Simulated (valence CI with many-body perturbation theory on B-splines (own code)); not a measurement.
**Fr¹⁶⁺ in brief**

Level of theory: valence CI with perturbative core correlation (CI+MBPT): three valence electrons over a frozen Dirac-Fock core [Xe] 4f14, a basis of 7 s, 7 p, 8 d, 6 f, 4 g, 1 h functions for each j, with the one-electron correlation potential Σ1, the two-electron term Σ2, the three-electron term Σ3, Breit, model QED; selected CI, second order for the rest, scaled by the run's own slope (own B-spline code, finite nucleus).

No measured spectrum was set against this ion. As an estimate, terms of the open shell hold to 2 to 4 % of their energy, and close levels can change places. The list stops below the first excitations out of the core. Only levels of the ground parity were solved; by the run's estimate the other parity begins above the list, which can be wrong where configurations are misplaced.

Levels are named by their leading jj configuration (3d3/2^4 stands for four electrons in 3d with j = 3/2), which in mixed levels can hold well under half, so a name can repeat and another be missing.

Rates and lifetimes use the calculated energies. Strong lines usually hold to 10 to 20 %, long lifetimes can be off by a factor of two.

Task: What is the ground level?

Result: (5d3/2^3) J=3/2, composition 56 % 5d³ ⁴F + 32 % 5d³ ²D + 8 % 5d³ ²P, g = 0.649.

Task: How well does LS coupling describe the low levels?

Result: Among the lowest 19 levels the leading LS term, summed over configurations, holds 59 % on average. For single configurations the figures are 59 % in LS and 91 % in jj coupling. Terms mix most in the J = 3/2 level at 50804 cm⁻¹, where the leading one holds 41 %.

Task: What is the ionisation energy?

Result: 350.07 eV; NIST lists 349 ± 3 eV (theoretical).

Task: Name the longest-lived excited levels whose lifetime is computed, and their main decay.

Result: (5d3/2^2 5d5/2) J=9/2 at 57296 cm⁻¹ lives 7.81 s, mostly by M1 to (5d3/2^2 5d5/2) J=7/2.

Time and hardware: the calculation behind this took 64 s on one thread of Arm Neoverse V1. The host was shared with other jobs.
